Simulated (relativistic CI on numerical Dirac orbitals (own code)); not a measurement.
## Slater and spin-orbit integrals, Es⁹²⁺

Calculated at this level of theory: Dirac-Coulomb-Breit CI, KLI orbitals optimised for each configuration, model QED (radiative potential, 1s self-energy scaled to tabulated hydrogen-like ionisation energies), unscaled Slater integrals (own radial code, finite nucleus).

Slater integrals F^k, G^k are unscaled and averaged over j, outside the closed core 1s2; ζ comes from projecting the Hamiltonian with its Breit term on Σ l·s of the shell.

- 2s²2p³: F^2(2p,2p) = 1.9686e+06, ζ(2p) = 3.1135e+07 cm⁻¹; <r>(2p) = 0.04616, <r^2>(2p) = 0.002649 (bohr units).
- 2s2p⁴: F^2(2p,2p) = 1.9676e+06, G^1(2s,2p) = 2.2193e+06, ζ(2p) = 3.1116e+07 cm⁻¹; <r>(2s) = 0.04913, <r^2>(2s) = 0.002927, <r>(2p) = 0.04619, <r^2>(2p) = 0.002651 (bohr units).
- 2p⁵: ζ(2p) = 3.1097e+07 cm⁻¹; <r>(2p) = 0.04622, <r^2>(2p) = 0.002656 (bohr units).

Averages of the first 10 configurations, taken without configuration mixing, which lowers the lowest level and can move excited configurations by several eV; other configurations of the list can lie among them:

```json
{"Configuration": "2s²2p³", "Parity": "odd", "States": "20", "Average energy above the lowest level (eV)": "5765.6"}
{"Configuration": "2s2p⁴", "Parity": "even", "States": "30", "Average energy above the lowest level (eV)": "10221.9"}
{"Configuration": "2p⁵", "Parity": "odd", "States": "6", "Average energy above the lowest level (eV)": "14771.9"}
{"Configuration": "2s²2p²3s", "Parity": "even", "States": "30", "Average energy above the lowest level (eV)": "23165.6"}
{"Configuration": "2s²2p²3p", "Parity": "odd", "States": "90", "Average energy above the lowest level (eV)": "24474.2"}
{"Configuration": "2s²2p²3d", "Parity": "even", "States": "150", "Average energy above the lowest level (eV)": "25404.1"}
{"Configuration": "2p⁴3s", "Parity": "even", "States": "30", "Average energy above the lowest level (eV)": "32092.1"}
{"Configuration": "2p⁴3p", "Parity": "odd", "States": "90", "Average energy above the lowest level (eV)": "33378.8"}
{"Configuration": "2p⁴3d", "Parity": "even", "States": "150", "Average energy above the lowest level (eV)": "34310.6"}
{"Configuration": "2s2p³3s", "Parity": "odd", "States": "80", "Average energy above the lowest level (eV)": "27581.8"}
```

Timing: the run behind this needed 0.5 s of wall time on one thread (processor not recorded).
